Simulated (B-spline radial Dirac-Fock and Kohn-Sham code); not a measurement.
**Compton profile of U**

System: neutral uranium, configuration [Rn] 5f2 6d2 7s2 (not the ground configuration).

The computed values come from a radial B-spline solver: the impulse approximation on Dirac-Fock densities. pz is in atomic units of momentum; subshell profiles are per electron, for a selection of subshells; open shells are spread over both j values by their weights.

```csv
pz,J total,J 3d5/2,J 4d5/2,J 6p3/2,J 7s1/2
0,14.26,0.0252,0.0606,0.437,1.79
0.1,13.78,0.0252,0.0606,0.437,1.56
0.2,12.67,0.0252,0.0606,0.436,1.04
0.3,11.56,0.0252,0.0606,0.431,0.545
0.4,10.75,0.0252,0.0606,0.420,0.244
0.5,10.20,0.0252,0.0606,0.400,0.115
0.6,9.746,0.0252,0.0606,0.373,0.0784
0.8,8.826,0.0252,0.0606,0.297,0.0731
1,7.871,0.0252,0.0606,0.211,0.0572
1.2,7.032,0.0252,0.0606,0.136,0.0343
1.4,6.383,0.0252,0.0606,0.0815,0.0177
1.6,5.906,0.0252,0.0606,0.0478,0.00916
1.8,5.546,0.0252,0.0606,0.0305,0.00597
2,5.250,0.0252,0.0605,0.0234,0.00524
2.5,4.586,0.0252,0.0602,0.0213,0.00488
3,3.943,0.0252,0.0596,0.0184,0.00323
4,2.949,0.0252,0.0566,0.00696,0.000819
5,2.414,0.0251,0.0508,0.00242,0.000554
7,1.795,0.0248,0.0331,0.00185,0.000297
10,1.088,0.0232,0.0110,0.000440,6.54e-05
15,0.5371,0.0173,0.00249,0.000197,3.34e-05
20,0.3078,0.0105,0.00229,8.52e-05,7.26e-06
30,0.1241,0.00281,0.000892,1.40e-05,4.70e-06
40,0.05969,0.000681,0.000230,1.23e-05,1.31e-06
60,0.01962,5.14e-05,1.73e-05,3.77e-06,< 1e-6
100,0.004638,1.00e-06,< 1e-6,< 1e-6,< 1e-6
```

J(0) = 14.26. The 7s1/2 subshell gives the largest part, 25 %.

Mean momentum ⟨p⟩ by subshell (a.u.): 1s1/2 111, 2s1/2 39.6, 2p1/2 51.3, 2p3/2 41.3, 3s1/2 19.6, 3p1/2 23.3, 3p3/2 20.3, 3d3/2 24.4, 3d5/2 23.5, 4s1/2 10.5, 4p1/2 11.8, 4p3/2 10.6, 4d3/2 11.9, 4d5/2 11.5, 4f5/2 12.5, 4f7/2 12.3, 5s1/2 5.20, 5p1/2 5.59, 5p3/2 5.02, 5d3/2 5.08, 5d5/2 4.91, 5f5/2 3.75, 5f7/2 3.67, 6s1/2 2.24, 6p1/2 2.27, 6p3/2 1.95, 6d3/2 1.40, 6d5/2 1.33, 7s1/2 0.628.
